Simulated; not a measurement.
Two structures of CH₇BClN, singlet, reached by relaxing down either side of one saddle point (PBE0-D4/def2-TZVP). Energies are electronic, without zero-point energy. Program: an electronic-structure code. Basis: def2-TZVPP and def2-QZVPP. Cores are frozen in the correlated methods. Extrapolation: Hartree–Fock as exp(−7.88 √X), correlation as X^−2.97. First:

```
11
angstrom
B -0.9591 -0.9198 0.1886
Cl 0.0811 -2.3198 -0.4533
H -1.6815 -0.4650 -0.6632
H -1.5079 -1.2186 1.2199
H 0.7755 -0.1606 1.2048
N 0.0928 0.2473 0.5697
C 0.7844 0.8663 -0.5743
H -0.4148 0.9537 1.0961
H 0.0352 1.3165 -1.2230
H 1.4977 1.6215 -0.2422
H 1.2965 0.0784 -1.1228
```

Second:

```csv
atom,x (Å),y (Å),z (Å)
B1,-1.4486,-0.3834,0.0049
Cl2,1.7723,-2.1849,0.9874
H3,-1.6304,-0.6664,-1.1430
H4,-2.1755,-0.7433,0.8830
H5,0.7950,-1.3786,0.7195
N6,-0.3298,0.3728,0.3366
C7,0.6197,0.9664,-0.5843
H8,-0.2003,0.6612,1.2958
H9,0.5381,2.0566,-0.5882
H10,1.6471,0.6994,-0.3227
H11,0.4124,0.6002,-1.5891
```

**Question.** Which bonds change from the first to the second?

**Answer.** BH₂Cl ([BH2][Cl]) + CH₅N ([CH3][NH2]) → CH₆BN ([BH2][NH][CH3]) + HCl; bonds formed: Cl2–H5; dative contacts that become bonds: B1–N6; bonds broken: B1–Cl2, H5–N6.

**Question.** Give the saddle point's structure and its height above each. (An estimate is asked for; the value comes from the calculation.)

**Answer.** By the calculation: 33.97 kcal/mol above the first and 17.10 kcal/mol above the second (CCSD(T) at an estimated basis limit (MP2 extrapolated from triple and quadruple zeta, plus CCSD(T) − MP2 in triple zeta)).
B1  (-1.137, -0.646, 0.114)
Cl2  (0.660, -2.408, 0.567)
H3  (-1.325, -0.880, -1.037)
H4  (-1.897, -0.933, 0.981)
H5  (0.596, -0.880, 0.651)
N6  (-0.026, 0.268, 0.455)
C7  (0.670, 1.043, -0.568)
H8  (-0.099, 0.744, 1.345)
H9  (0.072, 1.892, -0.904)
H10  (1.624, 1.407, -0.185)
H11  (0.864, 0.394, -1.421)
(Å)

The T1 diagnostic stays at or below 0.012.

The step is the kind of exchange with an N–H group that builds nitride films in atomic layer and chemical vapour deposition.

Labels in which every atom is bracketed show which atoms are joined, not bond orders.

For scale, one of the runs: CCSD(T)/def2-TZVPP, 233 basis functions, launched by `dft run in.yaml --threads 4 --pin off --events-out ev --progress --plain --max-ram 9574MiB`. Hardware: 4 CPU threads of an Arm Neoverse V1, shared host. Wall time 92 s; peak host memory 4.2 GiB.
